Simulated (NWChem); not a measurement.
# B2H6; SMILES of its parts B.B

```xyz
8

B      0.0000     0.8812     0.0000
B      0.0000    -0.8812     0.0000
H      0.0000     0.0000     0.9937
H      1.0513     1.4670     0.0000
H     -1.0513     1.4670     0.0000
H      0.0000     0.0000    -0.9937
H      1.0513    -1.4670     0.0000
H     -1.0513    -1.4670     0.0000
```
Atoms are numbered in this order, from 1.

Results from NWChem. Medium grid unless said otherwise, to which SCAN and Minnesota functionals are sensitive. The geometry was optimised at PBE0/def2-SVP. Hybrids' shares of exact exchange are those that their runs print; pure functionals count as 0. The functionals differ in more than this share.

| row | share of exact exchange | orbital gap (eV) |
|---|---|---|
| PBE/def2-SVP | 0.00 | 5.75 |
| N12/def2-SVP | 0.00 | 5.92 |
| TPSSh/def2-SVP | 0.10 | 7.32 |
| B3LYP/def2-SVP | 0.20 | 7.85 |
| MN15/def2-SVP | 0.44 | withheld |
| M06-2X/def2-SVP | 0.54 | 10.56 |

**Question.** Fit a straight line of the last column on the one before it, predict the withheld value, and compare with the run.

**Answer.** 
1. Means of the 5 shown rows: x = 0.168, y = 7.480. Slope Σ(x − x̄)(y − ȳ)/Σ(x − x̄)² = 1.721/0.2005 = 8.585; intercept 6.038.
2. The shown rows scatter about the line by 0.244 (root mean square); the largest residual is +0.42, at TPSSh/def2-SVP.
3. At x = 0.44 (MN15/def2-SVP; inside the shown range) the line gives 9.82.
4. The run gives 9.44, -0.38 from the line, 1.6 times the scatter.
